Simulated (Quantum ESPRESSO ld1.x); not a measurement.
Cm III, 94 electrons, occupied as [Rn] 5f7 7p1 (not the ground configuration). Method: Dirac Kohn-Sham, PBE, spin-unpolarised, spherical densities, point nucleus; open shells are shared between the two j in proportion to 2j + 1; computed with ld1.x of Quantum ESPRESSO 7.5.

Normalised radial functions P(r) = r R(r) (large component), r in bohr:

r	5f5/2	5f7/2	6d5/2
0.001615	0.0000	0.0000	0.0000
0.002224	0.0000	0.0000	0.0001
0.003088	0.0000	0.0000	0.0001
0.004252	0.0000	0.0000	0.0003
0.005856	0.0000	0.0000	0.0008
0.008129	0.0001	0.0001	0.0019
0.01119	0.0003	0.0002	0.0044
0.01542	0.0009	0.0007	0.0097
0.0214	0.0027	0.0022	0.0211
0.02947	0.0078	0.0067	0.0417
0.04059	0.0210	0.0185	0.0748
0.05634	0.0538	0.0488	0.1176
0.07759	0.1215	0.1125	0.1464
0.1068	0.2398	0.2259	0.1199
0.1483	0.3979	0.3813	0.0011
0.2043	0.5027	0.4907	-0.1546
0.2813	0.4132	0.4158	-0.1946
0.3905	0.0292	0.0519	-0.0029
0.5378	-0.5085	-0.4743	0.2603
0.7406	-0.9092	-0.8811	0.2822
1.02	-0.9642	-0.9554	-0.0366
1.416	-0.7378	-0.7479	-0.4643
1.95	-0.4382	-0.4565	-0.6878
2.685	-0.1996	-0.2156	-0.6273
3.727	-0.0641	-0.0729	-0.3889
5.133	-0.0136	-0.0165	-0.1582
7.069	-0.0015	-0.0020	-0.0352
9.812	-0.0001	-0.0001	-0.0032
13.51	0.0000	0.0000	-0.0001

5f5/2: eigenvalue -24.242 eV, 1 radial node at r = 0.398 bohr, <r> = 1.19 bohr, 90 % of the charge inside 1.90 bohr. 5f7/2: eigenvalue -22.825 eV, 1 radial node at r = 0.404 bohr, <r> = 1.23 bohr, 90 % of the charge inside 1.96 bohr. 6d5/2 (empty): eigenvalue -16.282 eV, 3 radial nodes at r = 0.149, 0.392, 0.992 bohr, <r> = 2.57 bohr, 90 % of the charge inside 3.86 bohr.

Run time: the run behind this took 1.3 s of wall time on one thread (processor not recorded).
